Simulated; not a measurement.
Reactions of CH$_{6}$BP, SMILES `CBP`.

Calculated with an electronic-structure code (gas phase, PBE0-D4/def2-TZVP geometries, no zero-point term in ΔE). CCSD(T)/CBS adds triple-zeta CCSD(T) − MP2 to the extrapolated MP2 energy (def2 sets, frozen cores). This one scheme is used for every species. DFT in def2-TZVPP. def2 core potentials past Kr. For As, I, Te outer-core shells are correlated without core-valence functions, which leaves a few kJ/mol of doubt a bond. Scalar relativity is left out up to krypton. Each species was taken in one conformer, which may not be the lowest.

```json
{"reaction": "`CBP` + HI → `CBI` + PH₃", "ωB97X-V (kJ/mol)": "-48", "PBE0-D4 (kJ/mol)": "-47", "CCSD(T)/CBS(def2) (kJ/mol)": "-54"}
{"reaction": "`CBP` + acetylene → `C#CBP` + CH₄", "ωB97X-V (kJ/mol)": "-53", "PBE0-D4 (kJ/mol)": "-60", "CCSD(T)/CBS(def2) (kJ/mol)": "-55"}
{"reaction": "`CBP` + `C#CB[SiH2]C` → `C#CBBC` + `C[SiH2]P`", "ωB97X-V (kJ/mol)": "-2", "PBE0-D4 (kJ/mol)": "-1", "CCSD(T)/CBS(def2) (kJ/mol)": "0"}
{"reaction": "`CBP` + `CBF` → `CBB(C)F` + PH₃", "ωB97X-V (kJ/mol)": "53", "PBE0-D4 (kJ/mol)": "57", "CCSD(T)/CBS(def2) (kJ/mol)": "57"}
{"reaction": "`CBP` + `PS` → `PBSP` + CH₄", "ωB97X-V (kJ/mol)": "-84", "PBE0-D4 (kJ/mol)": "-90", "CCSD(T)/CBS(def2) (kJ/mol)": "-89"}
{"reaction": "`CBP` + H₂Te → `P[TeH]` + `BC`", "ωB97X-V (kJ/mol)": "3", "PBE0-D4 (kJ/mol)": "3", "CCSD(T)/CBS(def2) (kJ/mol)": "-2"}
{"reaction": "`CBP` + `O[AsH2]` → `PO[AsH2]` + `BC`", "ωB97X-V (kJ/mol)": "44", "PBE0-D4 (kJ/mol)": "59", "CCSD(T)/CBS(def2) (kJ/mol)": "48"}
{"reaction": "`CBP` + `O=CO` → `CBOC=O` + PH₃", "ωB97X-V (kJ/mol)": "-84", "PBE0-D4 (kJ/mol)": "-73", "CCSD(T)/CBS(def2) (kJ/mol)": "-84"}
{"reaction": "`CBP` + H₂S → `PBS` + CH₄", "ωB97X-V (kJ/mol)": "-88", "PBE0-D4 (kJ/mol)": "-92", "CCSD(T)/CBS(def2) (kJ/mol)": "-90"}
{"reaction": "`CBP` + `BC[SiH2]CC` → `CC[SiH2]P` + `BCBC`", "ωB97X-V (kJ/mol)": "2", "PBE0-D4 (kJ/mol)": "2", "CCSD(T)/CBS(def2) (kJ/mol)": "3"}
```

Largest T1 diagnostic: 0.017, for `C#CBP`.

Wall times of runs on species here (2 to 16 atoms): PBE0-D4/def2-TZVPP single point (26 runs), 0.25 to 7.5 s each; wB97X-V/def2-TZVPP single point (26 runs), 0.45 to 20 s each; PBE0-D4/def2-TZVP relaxation (26 runs), 0.6 s to 2 min each; CCSD(T)/def2-TZVPP single point (26 runs), 0.3 s to 21 min each; PBE0-D4/def2-TZVP vibrational analysis (23 runs), 1.5 s to 7.4 min each. They ran on 2 to 4 threads of various AMD EPYC, Arm Neoverse and Intel Xeon processors (where recorded). Some hosts were shared, and the program was a development build.
